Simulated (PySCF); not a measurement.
Someone meant to run CCSD/STO-3G (PySCF) on CH6AlO4Si, charge +1, singlet, geometry from GFN2-xTB (such geometries of metal compounds can be far from the true shape).

PySCF was given this input:
```python
from pyscf import gto, scf, cc

mol = gto.M(
    atom='''
Al   -2.78888694    2.09116447    1.52926321
C    -5.50346942    4.12661395    3.01778219
H    -6.27214839    3.14650574    4.67171293
H    -7.00445470    4.40262735    1.61855874
H    -4.74868256    5.96659479    3.59374540
O    -0.55765531    0.41814136    0.30578571
Si    1.86077199   -1.39524491   -1.02033901
O     1.67748358   -4.04467121    0.41575504
O     4.37540399    0.16359574   -0.41862286
O     1.16531356   -1.53127938   -3.95517338
H     0.74217323   -5.45676178   -0.20637688
H     5.41250147   -0.13105188    1.02825824
H     1.81178335   -0.38559952   -5.19022309
''',
    basis='sto-3g',
    charge=1,
    verbose=4,
)

mf = scf.RHF(mol)
mf.kernel()

mycc = cc.CCSD(mf)
mycc.kernel()
print('E(CCSD) = %.10f' % mycc.e_tot)
```

It wrote (shortened):

```
cycle = 9  E_corr(CCSD) = -0.252887245581476  dE = -0.224842885  norm(t1,t2) = 25.6571
cycle = 10  E_corr(CCSD) = 0.384058583958752  dE = 0.63694583  norm(t1,t2) = 17.2853
cycle = 11  E_corr(CCSD) = 2.31938157726639  dE = 1.93532299  norm(t1,t2) = 171.593
cycle = 12  E_corr(CCSD) = 2.27150038832172  dE = -0.0478811889  norm(t1,t2) = 403.295
cycle = 13  E_corr(CCSD) = 1.19972903584278  dE = -1.07177135  norm(t1,t2) = 265.73
cycle = 14  E_corr(CCSD) = -0.186754370748135  dE = -1.38648341  norm(t1,t2) = 167.256
cycle = 15  E_corr(CCSD) = 0.318060562771499  dE = 0.504814934  norm(t1,t2) = 27.7093
cycle = 16  E_corr(CCSD) = 0.699729161605477  dE = 0.381668599  norm(t1,t2) = 87.7781
cycle = 17  E_corr(CCSD) = 0.627911472555867  dE = -0.071817689  norm(t1,t2) = 100.619
cycle = 18  E_corr(CCSD) = 2.28340097544202  dE = 1.6554895  norm(t1,t2) = 92.632
cycle = 19  E_corr(CCSD) = 0.152132613580034  dE = -2.13126836  norm(t1,t2) = 253.442
cycle = 20  E_corr(CCSD) = 1.00502844276432  dE = 0.852895829  norm(t1,t2) = 69.572
cycle = 21  E_corr(CCSD) = 70.9315095246083  dE = 69.9264811  norm(t1,t2) = 345.239
cycle = 22  E_corr(CCSD) = 59.0878580109006  dE = -11.8436515  norm(t1,t2) = 422501
cycle = 23  E_corr(CCSD) = 77.157675375114  dE = 18.0698174  norm(t1,t2) = 244613
cycle = 24  E_corr(CCSD) = 42.2417070663389  dE = -34.9159683  norm(t1,t2) = 449848
cycle = 25  E_corr(CCSD) = 73.4689812997396  dE = 31.2272742  norm(t1,t2) = 142124
cycle = 26  E_corr(CCSD) = 2497.15735820544  dE = 2423.68838  norm(t1,t2) = 448139
cycle = 27  E_corr(CCSD) = 0  dE = -2497.15736  norm(t1,t2) = 5.00521e+08
cycle = 28  E_corr(CCSD) = 0  dE = 0  norm(t1,t2) = 1.81797
cycle = 29  E_corr(CCSD) = 0  dE = 0  norm(t1,t2) = 1.81797
cycle = 30  E_corr(CCSD) = 0  dE = 0  norm(t1,t2) = 1.81797
cycle = 31  E_corr(CCSD) = 0  dE = 0  norm(t1,t2) = 1.81797
cycle = 32  E_corr(CCSD) = 0  dE = 0  norm(t1,t2) = 1.81797
cycle = 33  E_corr(CCSD) = -0.864622623080395  dE = -0.864622623  norm(t1,t2) = 1.81797
cycle = 34  E_corr(CCSD) = -0.629346198644731  dE = 0.235276424  norm(t1,t2) = 8.1508
cycle = 35  E_corr(CCSD) = -0.696581111162773  dE = -0.0672349125  norm(t1,t2) = 1.37744
cycle = 36  E_corr(CCSD) = -0.740439327033749  dE = -0.0438582159  norm(t1,t2) = 1.24194
cycle = 37  E_corr(CCSD) = -0.802672156734755  dE = -0.0622328297  norm(t1,t2) = 1.05925
cycle = 38  E_corr(CCSD) = -0.868503284817906  dE = -0.0658311281  norm(t1,t2) = 0.971004
cycle = 39  E_corr(CCSD) = -0.903933538657672  dE = -0.0354302538  norm(t1,t2) = 0.635472
cycle = 40  E_corr(CCSD) = -1.06784113047629  dE = -0.163907592  norm(t1,t2) = 0.546425
cycle = 41  E_corr(CCSD) = -1.07098008616342  dE = -0.00313895569  norm(t1,t2) = 0.426714
cycle = 42  E_corr(CCSD) = -1.06430546770102  dE = 0.00667461846  norm(t1,t2) = 0.418489
cycle = 43  E_corr(CCSD) = -1.08166151243571  dE = -0.0173560447  norm(t1,t2) = 0.473457
cycle = 44  E_corr(CCSD) = -0.969564519753564  dE = 0.112096993  norm(t1,t2) = 0.880955
cycle = 45  E_corr(CCSD) = -0.93548710254079  dE = 0.0340774172  norm(t1,t2) = 0.749583
cycle = 46  E_corr(CCSD) = -0.896871502555814  dE = 0.0386156  norm(t1,t2) = 0.573574
cycle = 47  E_corr(CCSD) = -1.04181368651157  dE = -0.144942184  norm(t1,t2) = 0.673251
cycle = 48  E_corr(CCSD) = -1.08351175668058  dE = -0.0416980702  norm(t1,t2) = 0.583474
cycle = 49  E_corr(CCSD) = -1.07930123279967  dE = 0.00421052388  norm(t1,t2) = 0.559057
cycle = 50  E_corr(CCSD) = -1.15544709706071  dE = -0.0761458643  norm(t1,t2) = 0.635121
CCSD not converged
E(CCSD) = -859.4365903393642  E_corr = -1.155447097060712
E(CCSD) = -859.4365903394
```

Q: Diagnose this run.

A: Coordinates in bohr were typed where the program reads ångström. The run doesn't converge: `CCSD not converged`. Mend: convert the coordinates to ångström or declare the unit.
```diff
     atom='''
-Al   -2.78888694    2.09116447    1.52926321
-C    -5.50346942    4.12661395    3.01778219
-H    -6.27214839    3.14650574    4.67171293
-H    -7.00445470    4.40262735    1.61855874
-H    -4.74868256    5.96659479    3.59374540
-O    -0.55765531    0.41814136    0.30578571
-Si    1.86077199   -1.39524491   -1.02033901
-O     1.67748358   -4.04467121    0.41575504
-O     4.37540399    0.16359574   -0.41862286
-O     1.16531356   -1.53127938   -3.95517338
-H     0.74217323   -5.45676178   -0.20637688
-H     5.41250147   -0.13105188    1.02825824
-H     1.81178335   -0.38559952   -5.19022309
+Al   -1.47581541    1.10659658    0.80925124
+C    -2.91231060    2.18371006    1.59694156
+H    -3.31907799    1.66505913    2.47216402
+H    -3.70659780    2.32977006    0.85650440
+H    -2.51289459    3.15738599    1.90172817
+O    -0.29509848    0.22127088    0.16181483
+Si    0.98467813   -0.73833181   -0.53994015
+O     0.88768608   -2.14034783    0.22000809
+O     2.31536408    0.08657114   -0.22152568
+O     0.61665738   -0.81031815   -2.09298762
+H     0.39274116   -2.88759398   -0.10920994
+H     2.86417243   -0.06934967    0.54413083
+H     0.95875446   -0.20405048   -2.74654778
 ''',
```
The mended run converges to -861.20680 Eh.
